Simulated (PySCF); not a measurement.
Geometry:
| atom | x (Å) | y (Å) | z (Å) |
| --- | --- | --- | --- |
| C1 | -2.481 | -1.068 | -0.326 |
| C2 | -1.246 | -0.418 | 0.292 |
| C3 | -1.295 | 1.102 | 0.143 |
| C4 | -0.055 | 1.748 | 0.753 |
| C5 | 1.208 | 1.200 | 0.098 |
| C6 | 1.283 | -0.319 | 0.247 |
| C7 | 2.542 | -0.871 | -0.417 |
| C8 | 0.030 | -0.958 | -0.354 |
| H9 | -3.387 | -0.696 | 0.146 |
| H10 | -2.532 | -0.847 | -1.390 |
| H11 | -2.448 | -2.149 | -0.202 |
| H12 | -1.223 | -0.660 | 1.361 |
| H13 | -2.194 | 1.491 | 0.627 |
| H14 | -1.350 | 1.357 | -0.919 |
| H15 | -0.100 | 2.832 | 0.627 |
| H16 | -0.027 | 1.538 | 1.825 |
| H17 | 1.206 | 1.457 | -0.964 |
| H18 | 2.090 | 1.660 | 0.550 |
| H19 | 1.319 | -0.560 | 1.316 |
| H20 | 3.433 | -0.428 | 0.023 |
| H21 | 2.599 | -1.950 | -0.293 |
| H22 | 2.538 | -0.648 | -1.482 |
| H23 | 0.075 | -2.042 | -0.226 |
| H24 | 0.004 | -0.751 | -1.427 |

- GFN2-xTB structure
- shielding tensors at PBE0/pcSseg-1 (GIAO)
- program: PySCF 2.14.0 with density-fitted response routines
- non-relativistic Hamiltonian, averaged over atoms made equivalent by symmetry, fast rotation or ring inversion, no solvent, single conformer

Chemical shifts δ = σref − σ; 13C, 1H vs TMS, all at this level.

```
                 atoms  nucleus  count  δ (ppm)
               H12/H19       1H      2     1.21
                    C8      13C      1        ?
H9/H10/H11/H20/H21/H22       1H      6     0.96
               H14/H17       1H      2     0.71
                   H15       1H      1        ?
                 C3/C5      13C      2     38.6
                   H24       1H      1     0.44
                 C2/C6      13C      2     36.8
                   H16       1H      1        ?
                 C1/C7      13C      2     25.5
                   H23       1H      1     1.63
               H13/H18       1H      2        ?
                    C4      13C      1     30.6
```

Question: Fill in the missing shifts.

Answer: 
- C8: 47.4 ppm, sp3 CH2 in a ring; a saturated carbon with 2 carbon neighbours and no heteroatom attached
- H15: 1.82 ppm, hydrogen on an sp3 CH2 in a ring; far from electronegative atoms and π systems
- H13/H18: 1.66 ppm, hydrogen on an sp3 CH2 in a ring; far from electronegative atoms and π systems
- H16: 1.30 ppm, hydrogen on an sp3 CH2 in a ring; far from electronegative atoms and π systems

Shifts are as computed. Against solution values, carbons near 30 ppm lie about +3 ppm off and those near 130 ppm about +5 ppm. Of 1211 compounds with measured shifts, 218 miss one by over three times the rms of a fit or turn the order of signals round; such compounds aren't used in these exercises.

The PBE0/pcSseg-1 NMR shielding run behind this (24 atoms in its input) took 76 s of wall time on one thread (processor not recorded).
